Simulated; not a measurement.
Consider the substitution at a C–Ge bond: `[CH3][GeH2][SiH2]N` + `CC[TeH]` → `CC[Te]C` + `N[SiH2][GeH3]`.

Program: an electronic-structure code. Geometries: PBE0-D4/def2-TZVP. ΔE: electronic, gas phase. CCSD(T)/CBS is the MP2 limit (def2-TZVPP, def2-QZVPP) plus CCSD(T) − MP2 in def2-TZVPP, frozen cores. Functionals use def2-TZVPP. B3LYP here is the variant with VWN-RPA as its local correlation; programs differ in this. HSE06 is defined as in plane-wave codes. Elements past krypton have def2 core potentials. For Ge, Te outer-core shells are correlated without core-valence functions, which leaves a few kJ/mol of doubt a bond. Scalar relativity is left out up to krypton. Each species was taken in one conformer, which may not be the lowest.

```
             level  ΔE (kJ/mol)  difference from CCSD(T)/CBS
       LDA (SPW92)         18.9                          4.4
            PBE-D4         16.9                          2.4
         revPBE-D4         15.2                          0.7
           BLYP-D4         15.1                          0.6
         r2SCAN-D4         18.5                          4.0
            B97M-V         16.7                          2.2
           PBE0-D4         18.2                          3.7
          B3LYP-D4         16.5                          2.0
        r2SCAN0-D4         19.3                          4.8
          HSE06-D4         18.2                          3.7
          BHLYP-D4         17.6                          3.1
      CAM-B3LYP-D4         18.1                          3.6
           ωB97X-V         17.3                          2.8
           ωB97M-V         17.7                          3.2
            B2PLYP         17.1                          2.6
          PBE-QIDH         18.6                          4.1
              BLYP         16.4                          1.9
              PBE0         18.4                          3.9
             B3LYP         17.4                          2.9
           r2SCANh         18.7                          4.2
           r2SCAN0         19.1                          4.6
             HSE06         18.4                          3.9
             BHLYP         18.3                          3.8
         CAM-B3LYP         18.2                          3.7
           LC-ωPBE         19.2                          4.7
RPA@PBE/def2-TZVPP         18.0                          3.5
       HF/def2-SVP         22.3                          7.8
      MP2/def2-SVP         20.4                          5.9
     CCSD/def2-SVP         21.6                          7.1
  CCSD(T)/def2-SVP         21.0                          6.5
     HF/def2-TZVPP         19.1                          4.6
    MP2/def2-TZVPP         17.1                          2.6
SCS-MP2/def2-TZVPP         16.5                          2.0
   CCSD/def2-TZVPP         20.0                          5.5
CCSD(T)/def2-TZVPP         19.0                          4.5
     HF/def2-QZVPP         17.8                          3.3
    MP2/def2-QZVPP         14.0                         -0.5
      HF/CBS(def2)         17.6                          3.1
     MP2/CBS(def2)         12.5                         -2.0
    CCSD/CBS(def2)         15.5                          1.0
       CCSD(T)/CBS         14.5                            0
```

Largest T1 diagnostic among the species: 0.011.

At CCSD(T), def2-SVP lies +6.5 kJ/mol from the extrapolated value and def2-TZVPP +4.5 kJ/mol. Leaving LDA and LC-ωPBE aside and taking each functional with its dispersion term where it has one, the values spread over 4.2 kJ/mol, from BLYP-D4 to r2SCAN0-D4.

CCSD(T)/CBS has its own doubt, a few kJ/mol and more with outer-core shells, so smaller differences from it don't rank the levels.

Wall times of runs on species here (9 to 13 atoms): BLYP-D4/def2-TZVPP single point (4 runs), 1.6 to 2.8 s each; PBE0-D4/def2-TZVPP single point (4 runs), 2.3 to 4 s each; CAM-B3LYP-D4/def2-TZVPP single point (4 runs), 2.6 to 5 s each; CCSD(T)/def2-SVP single point (4 runs), 4.7 to 8 s each; wB97M-V/def2-TZVPP single point (4 runs), 9 to 17 s each; CCSD(T)/def2-TZVPP single point (4 runs), 1.9 to 3 min each. They ran on 2 to 4 threads of various Arm Neoverse and Intel Xeon processors (where recorded). Some hosts were shared with other jobs. The program was a development build.
